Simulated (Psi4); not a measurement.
hydrogen cyanide (CHN), singlet, geometry from GFN2-xTB; HF/cc-pVTZ (Psi4 1.11).

Starting point, a job that works:

The Psi4 input:
```
memory 2 GB

molecule {
0 1
C    -0.00000000   -0.00000000   -0.49321914
N     0.00000000    0.00000000    0.64442884
H    -0.00000000   -0.00000000   -1.55168705
}

set {
  basis cc-pvtz
}

energy('scf')
print_variables()
```

It converges to -92.90967 Eh.

Edit:
```diff
-N     0.00000000    0.00000000    0.64442884
+N     0.00000000    0.00000000
```

Q: What happens when this is run?

A: The z coordinate of atom 2 was lost. The program stops before any SCF cycle: `qcelemental.exceptions.MoleculeFormatError: Unprocessable Molecule remnants under [psi4, xyz, xyz+, psi4+]:`.

Edit:
```diff
+symmetry d2h
 }
```

Q: What happens when this is run?

A: A point group was forced that the molecule lacks. The program stops before any SCF cycle: `Fatal Error: User specified point group (D2h) is not a subgroup of the highest`.

Edit:
```diff
-memory 2 GB
+memory 20 MB
```

Q: What does the program do after this edit?

A: The memory is far too small. The program stops before any SCF cycle: `psi4.driver.p4util.exceptions.ValidationError: set_memory(): Requested 19.1 MiB (20.0 MB); minimum 250 MiB (263 MB). Please, sir, I want some more.`.

Edit:
```diff
-N     0.00000000    0.00000000    0.64442884
+N     0,00000000    0.00000000    0.64442884
```

Q: What does the program do after this edit?

A: A coordinate of atom 2 has a decimal comma. The program stops before any SCF cycle: `qcelemental.exceptions.MoleculeFormatError: Unprocessable Molecule remnants under [psi4, xyz, xyz+, psi4+]:`.
